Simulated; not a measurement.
The numbers below are computed, except where a source is named.
Task: Species: the astatine anion At-. Configuration: [Rn]. Code: a radial shooting solver on a logarithmic mesh with Libxc functionals. Model: scalar-relativistic Kohn-Sham, PBE, spin-polarised, spherical densities, finite nucleus; Fermi nuclear charge, rms radius 5.5391 fm; Watson sphere of charge +1.16 and radius 5.64 bohr. Some entries of the table are withheld. Estimate them.

| orbital | occ. | eigenvalue (hartree) | <r> (bohr) |
|---|---|---|---|
| 1s | 2 | -3522.606 | 0.01529 |
| 2s | 2 | -638.6146 | 0.06431 |
| 2p | 6 | -543.3690 | 0.05883 |
| 3s | 2 | -155.7620 | 0.1659 |
| 3p | 6 | -128.7245 | 0.1685 |
| 3d | 10 | (1) | 0.1528 |
| 4s | 2 | (2) | 0.3633 |
| 4p | 6 | -27.76585 | 0.3884 |
| 4d | 10 | -17.88258 | 0.4064 |
| 4f | 14 | (3) | 0.4177 |
| 5s | 2 | -6.77051 | 0.7888 |
| 5p | 6 | -4.21647 | 0.8950 |
| 5d | 10 | -1.37946 | 1.123 |
| 6s | 2 | -0.64324 | 1.980 |
| 6p | 6 | -0.19858 | 2.842 |

Result: 
(1) 3d eigenvalue (hartree): -102.3459
(2) 4s eigenvalue (hartree): -36.62486
(3) 4f eigenvalue (hartree): -7.07073

Run time: the run behind this took 0.5 s (wall time) on one thread (processor not recorded).
